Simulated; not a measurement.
CH8ClNSi, singlet: at a first-order saddle point.

Input (in.yaml):

```yaml
crystal:
  periodic: [false, false, false]
  atoms:
    - {symbol: Si, position_ang: [-0.864637, 0.285570, -0.357705]}
    - {symbol: C, position_ang: [0.515738, -1.137723, 0.613310]}
    - {symbol: H, position_ang: [-0.935795, 0.212724, -1.834370]}
    - {symbol: H, position_ang: [-1.597239, 1.198621, 0.549493]}
    - {symbol: Cl, position_ang: [-2.329978, -1.296023, -0.110036]}
    - {symbol: H, position_ang: [0.818343, 0.044503, 0.210077]}
    - {symbol: N, position_ang: [0.686826, 1.351232, -0.368013]}
    - {symbol: H, position_ang: [-0.071278, -1.295194, 1.515777]}
    - {symbol: H, position_ang: [1.577756, -1.132935, 0.906168]}
    - {symbol: H, position_ang: [0.374278, -1.955576, -0.089457]}
    - {symbol: H, position_ang: [1.119310, 1.554132, -1.258360]}
    - {symbol: H, position_ang: [0.706578, 2.170669, 0.223115]}
basis:
  gaussian: {orbitals: def2-SVP}
hamiltonian: {xc: pbe, dispersion: d4}
```

Command:

```bash
dft run in.yaml --threads 4 --pin off --events-out ev --progress --plain --max-ram 9574MiB
```

What the program printed:

```
Functional definition: PBE
  name "PBE"
  cite "Perdew, Burke & Ernzerhof, Phys. Rev. Lett. 77, 3865 (1996) doi:10.1103/PhysRevLett.77.3865"
  parent pbe
  parameter kappa = 0.804
  parameter beta = 0.06672455060314922
  exchange = pbe_x(kappa = kappa, mu = beta*pi^2/3)
  correlation = pbe_c(beta = beta)
1185 factors; their error is unknown
mean field evaluation 1: about -23024.8220 eV, gradient 7.1e1 eV
mean field evaluation 2: about -22999.8289 eV, gradient 1.2e2 eV
mean field evaluation 4: about -23035.5265 eV, gradient 1.0e1 eV
mean field evaluation 8: about -23035.7679 eV, gradient 1.9e-1 eV
mean field evaluation 16: about -23035.6989 eV, gradient 7.4e-5 eV
mean field -23035.69891736 eV, -846.5463210556 hartree, gradient 7.4e-5 eV, S^2 0.000000; 0 other end points of the search recorded, 0 dependent functions left out
reference -23035.69895234 eV, -846.5463223408 hartree; 26, 26 occupied and 78, 78 virtual orbitals, 1185 factors
Total energy: -23035.95111146 eV, -846.5555890178 hartree
```

The lines “mean field evaluation” count trial sets of orbitals through the whole run, from several starts and some on an approximate energy, so they need not fall steadily or lie above the final value.

The run took about 0.8 s on 4 CPU threads of an Arm Neoverse V2 (shared host).
